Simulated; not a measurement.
Reactions of CH$_{4}$Cl$_{2}$SiTe, SMILES `[SiH3]C(Cl)(Cl)[TeH]`.

Isolated molecules relaxed with PBE0-D4/def2-TZVP; ΔE leaves out vibrations. CCSD(T)/CBS adds triple-zeta CCSD(T) − MP2 to the extrapolated MP2 energy (def2 sets, frozen cores). This one scheme is used for every species, atoms too. Functionals use def2-TZVPP. Open shells (•) are unrestricted, without spin–orbit coupling. Spin–orbit coupling would lower the free atoms: a little for C, Cl, Si; strongly for Te. def2 core potentials past Kr. Bonds to Ge, Te are less sure, by a few kJ/mol each and by 10 to 20 or more in all where they break to atoms, as the def2 sets lack core-valence functions. Scalar relativity is left out up to krypton. Each species was taken in one conformer, which may not be the lowest.

| reaction | CCSD(T)/CBS(def2) (kJ/mol) |
| --- | --- |
| `[SiH3]C(Cl)(Cl)[TeH]` + H₂ → `[SiH3]C(Cl)[TeH]` + HCl | -97 |
| `[SiH3]C(Cl)(Cl)[TeH]` + SiH₄ → `[SiH3]C([SiH3])(Cl)Cl` + H₂Te | ? |
| `[SiH3]C(Cl)(Cl)[TeH]` + `C=[CH][GeH3]` → `C=[C]([GeH3])[TeH]` + `[SiH3]C(Cl)Cl` | -14 |
| `[SiH3]C(Cl)(Cl)[TeH]` + `O[SiH2]F` → `O[SiH](F)[TeH]` + `[SiH3]C(Cl)Cl` | ? |
| `[SiH3]C(Cl)(Cl)[TeH]` + acetaldehyde → `O=C[TeH]` + `CC([SiH3])(Cl)Cl` | -15 |
| `[SiH3]C(Cl)(Cl)[TeH]` → C• + 2 Cl• + 4 H• + Si• + Te• | 2525 |
| `[SiH3]C(Cl)(Cl)[TeH]` → `Cl[C]Cl` + `[SiH3][TeH]` | ? |
| `[SiH3]C(Cl)(Cl)[TeH]` + `O[SiH2][SiH3]` → `O[SiH2][TeH]` + `[SiH3]C([SiH3])(Cl)Cl` | -107 |
| `[SiH3]C(Cl)(Cl)[TeH]` + PH₃ → `P[TeH]` + `[SiH3]C(Cl)Cl` | -67 |
| `[SiH3]C(Cl)(Cl)[TeH]` + `CCF` → `CC(F)[TeH]` + `[SiH3]C(Cl)Cl` | 8 |

(1) Fill in the missing values. (Best estimate.)

Largest T1 diagnostic: 0.020, for `Cl[C]Cl`.

Answers

(1) The program gave: `[SiH3]C(Cl)(Cl)[TeH]` + SiH₄ → `[SiH3]C([SiH3])(Cl)Cl` + H₂Te: -31.7 kJ/mol; `[SiH3]C(Cl)(Cl)[TeH]` + `O[SiH2]F` → `O[SiH](F)[TeH]` + `[SiH3]C(Cl)Cl`: -93.3 kJ/mol; `[SiH3]C(Cl)(Cl)[TeH]` → `Cl[C]Cl` + `[SiH3][TeH]`: +234.1 kJ/mol.

Wall-clock times of runs on species here (2 to 11 atoms): PBE0-D4/def2-TZVPP single point (23 runs), 0.05 to 5.5 s each on 2 to 4 threads; PBE0-D4/def2-TZVP relaxation (23 runs), 0.15 to 90 s each on 2 to 4 threads; CCSD(T)/def2-TZVPP single point (23 runs), 0.1 s to 5.1 min each on 2 to 4 threads, plus one NVIDIA H100 GPU for one of the runs; PBE0-D4/def2-TZVP vibrational analysis (20 runs), 0.15 s to 4.6 min each on 2 to 4 threads. They ran on various AMD EPYC, Arm Neoverse and Intel Xeon processors (where recorded). Some hosts and some GPUs were shared, and the program was a development build.
